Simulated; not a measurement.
Kinetic energies: the exact non-interacting value of the Kohn-Sham orbitals and orbital-free approximations, as 100 (|E| - |E exact|)/|E exact|, negative where the magnitude is too small. Species: Cm3+ [Rn] 5f7; Rb4+ [Ar] 3d10 4s2 4p3; Cf65+ [Ar] 3d10 4s2 4p3. Calculated with a radial shooting solver on a logarithmic mesh with Libxc functionals: non-relativistic Kohn-Sham, PBE, spin-polarised, spherical densities, point nucleus. Every spin shell is full or empty, so the densities are truly spherical. Functionals are evaluated on that one density, not self-consistently.

| functional | Cm3+ | Rb4+ | Cf65+ |
|---|---|---|---|
| exact (hartree) | 28390.5 | 2933.74 | 26154.8 |
| Thomas-Fermi | -4.34 | -5.83 | -4.91 |
| TF + vW | +28.96 | +40.22 | +33.42 |
| TF + vW/9 | -0.64 | -0.71 | -0.65 |
| TF + vW/5 | +2.32 | +3.38 | +2.76 |
| LC94 | +0.04 | +0.05 | +0.06 |
| APBEK | +0.06 | +0.12 | +0.10 |
| Perdew 92 | -0.63 | -0.70 | -0.64 |
| Pearson | -0.77 | -1.06 | -0.89 |
| LKT | +14.88 | +21.64 | +17.55 |

Run times: 3 timed runs behind this needed 0.14 to 0.31 s of wall time each, on one thread (processor not recorded).
